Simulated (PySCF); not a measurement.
Electronic structure of At⁺ (astatine, charge +1) at the LDA level

Configuration: [Xe] 4f14 5d10 6s2 6p4, high-spin 3P determinant. All numbers are calculated (PySCF 2.14, scalar relativity through the core potential, in aug-cc-pV5Z-PP with ECP60MDF (8s8p6d4f3g2h, 139 functions)).

| Item | Value |
| --- | --- |
| Total energy | -261.7787 hartree |
| One-electron energy | -446.4876 hartree |
| Hartree (Coulomb) energy | 203.5391 hartree |
| Exchange-correlation energy | -18.8303 hartree |
| ⟨S²⟩ | 2.0014 |
| ⟨L²⟩ | 2.016 |
| Sum of ⟨r⟩ | 32.26 bohr |
| Sum of ⟨r²⟩ | 57.37 bohr² |
| Traceless quadrupole moment −½Σ⟨3z² − r²⟩ along its main axis | -2.38 e·bohr² |
| Time after the integrals | 1.7 s of wall time on 2 threads of Neoverse-V2 (shared host) |

| shell | electrons | mean orbital energy (eV) | spread (eV) | rms radius, mean of both spins (bohr) |
| --- | --- | --- | --- | --- |
| 5s α | 1 | -194.66 | 0 | 0.846 |
| 5s β | 1 | -194.47 | 0 | 0.846 |
| 5p α | 3 | -126.47 | 0.579 | 0.959 |
| 5p β | 3 | -126.29 | 0.445 | 0.959 |
| 5d α | 5 | -48.469 | 0.675 | 1.21 |
| 5d β | 5 | -48.155 | 0.469 | 1.21 |
| 6s α | 1 | -28.525 | 0 | 2.03 |
| 6s β | 1 | -27.446 | 0 | 2.03 |
| 6p α | 3 | -15.221 | 0.968 | 2.62 |
| 6p β | 1 | -13.957 | 0 | 2.62 |

Energies and moments cover only the electrons outside the core potential. Spin-orbit coupling is strong in this species (close to jj coupling), so the high-spin LS determinant is a model state, not a physical level.
